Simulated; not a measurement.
Results of a calculation; reference values are marked as such.
All-electron atom: Fl I in [Rn] 5f14 6d10 7s2 7p2 (a chosen configuration; the ground configuration is not known).

Code: a radial shooting solver on a logarithmic mesh with Libxc functionals. Model: scalar-relativistic Kohn-Sham, PBEsol, spin-polarised, spherical densities, finite nucleus; open shells are filled with parallel spins first; Fermi nuclear charge, rms radius 6.1 fm (estimated from 0.836 A^(1/3) + 0.57 fm).

Energy parts (hartree):
total: -49219.9469
kinetic: 66200.1929
electron-nucleus: -132128.3071
Hartree: 17403.9311
exchange-correlation: -695.7638

Orbitals (lengths in bohr, moments of r in powers of bohr):
| orbital | occ. | eigenvalue (hartree) | <r^4> |
|---|---|---|---|
| 1s up | 1 | -7414.710 | 5.540e-08 |
| 1s down | 1 | -7414.710 | 5.540e-08 |
| 2s up | 1 | -1523.219 | 6.651e-06 |
| 2s down | 1 | -1523.219 | 6.651e-06 |
| 2p up | 3 | -1129.261 | 8.420e-06 |
| 2p down | 3 | -1129.261 | 8.420e-06 |
| 3s up | 1 | -410.1023 | 0.0002382 |
| 3s down | 1 | -410.1021 | 0.0002382 |
| 3p up | 3 | -305.2929 | 0.0003653 |
| 3p down | 3 | -305.2927 | 0.0003653 |
| 3d up | 5 | -244.0118 | 0.0002972 |
| 3d down | 5 | -244.0116 | 0.0002972 |
| 4s up | 1 | -118.2343 | 0.004432 |
| 4s down | 1 | -118.2341 | 0.004432 |
| 4p up | 3 | -84.35305 | 0.007397 |
| 4p down | 3 | -84.35276 | 0.007397 |
| 4d up | 5 | -61.06498 | 0.009018 |
| 4d down | 5 | -61.06469 | 0.009018 |
| 4f up | 7 | -39.76926 | 0.008096 |
| 4f down | 7 | -39.76899 | 0.008096 |
| 5s up | 1 | -31.26513 | 0.06308 |
| 5s down | 1 | -31.26464 | 0.06308 |
| 5p up | 3 | -19.92512 | 0.1177 |
| 5p down | 3 | -19.92466 | 0.1177 |
| 5d up | 5 | -11.38354 | 0.1995 |
| 5d down | 5 | -11.38292 | 0.1995 |
| 6s up | 1 | -5.96842 | 1.047 |
| 6s down | 1 | -5.96714 | 1.047 |
| 5f up | 7 | -3.61236 | 0.4502 |
| 5f down | 7 | -3.61151 | 0.4500 |
| 6p up | 3 | -2.84681 | 2.691 |
| 6p down | 3 | -2.84588 | 2.680 |
| 6d up | 5 | -0.63048 | 13.00 |
| 6d down | 5 | -0.62250 | 12.20 |
| 7s up | 1 | -0.57836 | 43.93 |
| 7s down | 1 | -0.55181 | 41.16 |
| 7p up | 2 | -0.13470 | 356.5 |
| 7p down | 0 | -0.08890 | 377.8 |

The highest occupied level is 7p up at -3.665 eV. Spin moment in Bohr magnetons: 2. The electron density at the nucleus is 4.88e+07 e/bohr^3 (large components only). The spin density at the nucleus is -121.5 e/bohr^3 (1s -2.4, 2s 1.2, 3s 0.5, 4s 0.0, 5s 0.5, 6s 2.4, 7s -123.6).

The calculation behind this took 0.8 s of wall time on one thread (processor not recorded).
